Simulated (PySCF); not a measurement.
From one molecule to another.

First species: C7H17OP.
InChI=1S/C7H17OP/c1-4-6-7-9(3,8)5-2/h4-7H2,1-3H3/t9-/m1/s1

Second species: isophosphinoline, C₉H₇P.
Cartesian coordinates in Å at the GFN2-xTB level; atoms count from 1:
```xyz
17
C9H7P angstrom
C     -1.8966   -1.3134   -0.0016
C     -2.3629    0.0098    0.0026
C     -1.4780    1.0501    0.0048
C     -0.0811    0.8266    0.0022
C      0.8005    1.9210    0.0013
P      2.5108    1.8673   -0.0041
C      2.7598    0.1278   -0.0047
C      1.7717   -0.8067   -0.0028
C      0.3884   -0.5144   -0.0007
C     -0.5529   -1.5641   -0.0023
H     -2.6056   -2.1282   -0.0043
H     -3.4264    0.1989    0.0038
H     -1.8349    2.0705    0.0079
H      0.3516    2.9079    0.0034
H      3.7910   -0.2037   -0.0070
H      2.0463   -1.8555   -0.0034
H     -0.1884   -2.5818   -0.0052
```

Levels: PBE0/pcSseg-1 for dipole moment, HOMO energy, LUMO energy and HOMO–LUMO gap; GFN2-xTB for rotational constant A and rotational constant C. Geometries: GFN2-xTB. Each species is one conformer at its optimised geometry, gas phase, non-relativistic unless stated. Electronic properties by PySCF.

The conformers computed, where there is a choice (atom-mapped SMILES and torsion angles):
- `[CH3:1][CH2:2][CH2:3][CH2:4][P@:5]([CH3:6])(=[O:7])[CH2:8][CH3:9]`: C1–C2–C3–C4 180°, C2–C3–C4–P5 174°, C3–C4–P5–C6 72°, C4–P5–C8–C9 179°

| property | column X | column Y |
| --- | --- | --- |
| dipole moment | 2.02 D | 3.81 D |
| HOMO energy | -6.57 eV | -7.38 eV |
| LUMO energy | -1.87 eV | 0.98 eV |
| HOMO–LUMO gap | 4.70 eV | 8.36 eV |
| rotational constant A | 2.851 GHz | 3.148 GHz |
| rotational constant C | 0.696 GHz | 0.554 GHz |

Which column belongs to which species?

Column X is the second species and column Y the first. The first has 26 atoms and 82 electrons, the second 17 and 76.

How does each property change from the first species to the second?

dipole moment -1.79 D; HOMO energy +0.81 eV; LUMO energy -2.85 eV; HOMO–LUMO gap -3.66 eV; rotational constant A -0.297 GHz; rotational constant C +0.142 GHz.

On the first: In atomic units the dipole is 1.50 e·bohr (1 au = 2.5417 D).

On the second: The dipole matches unit charges of opposite sign 0.42 Å apart (1 e·Å = 4.8032 D). A dipole of 2.02 D is allowed in Cs, and pure rotational transitions are dipole-allowed.

Run times: of two timed runs behind this (PBE0/pcSseg-1 NMR shielding; inputs of 17 to 26 atoms), the shorter took 46 s of wall time and the longer 81 s, on one thread of Arm Neoverse V1. The hosts were shared with other jobs.
